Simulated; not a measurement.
Values are calculated unless marked as measured or tabulated.
All-electron atom: Ra3+ in [Hg] 6p5. Level of theory: Dirac Kohn-Sham, PBE, spin-unpolarised, spherical densities, finite nucleus; open shells fill j = l - 1/2 first; Fermi nuclear charge, rms radius 5.7211 fm (a radial shooting solver on a logarithmic mesh with Libxc functionals).

Normalised radial functions P(r) = r R(r) (large component), r in bohr:

r	6s1/2	6p1/2
0.0005691	0.0368	0.0045
0.0007651	0.0453	0.0060
0.001029	0.0553	0.0079
0.001383	0.0667	0.0105
0.001859	0.0794	0.0142
0.0025	0.0926	0.0192
0.003361	0.1049	0.0264
0.004555	0.1141	0.0368
0.006124	0.1159	0.0509
0.008234	0.1053	0.0698
0.01107	0.0766	0.0937
0.01488	0.0254	0.1209
0.02001	-0.0465	0.1455
0.0269	-0.1241	0.1555
0.03617	-0.1738	0.1322
0.04863	-0.1491	0.0574
0.06538	-0.0224	-0.0662
0.0879	0.1594	-0.1871
0.1182	0.2484	-0.2033
0.1602	0.0886	-0.0322
0.2153	-0.2284	0.2230
0.2895	-0.3347	0.2906
0.3893	0.0086	0.0041
0.5233	0.4571	-0.3857
0.7036	0.3955	-0.4017
0.946	-0.2416	0.0870
1.272	-0.8372	0.6676
1.71	-0.8948	0.8733
2.299	-0.5395	0.6489
3.091	-0.1888	0.2948
4.156	-0.0355	0.0780
5.587	-0.0030	0.0102

6s1/2: eigenvalue -57.887 eV, 5 radial nodes at r = 0.0167, 0.0679, 0.175, 0.387, 0.858 bohr, <r> = 1.65 bohr, 90 % of the charge inside 2.34 bohr. 6p1/2: eigenvalue -43.410 eV, 4 radial nodes at r = 0.0564, 0.166, 0.390, 0.908 bohr, <r> = 1.85 bohr, 90 % of the charge inside 2.65 bohr.

Cost: the calculation behind this took 0.16 s (wall time) on one thread (processor not recorded).
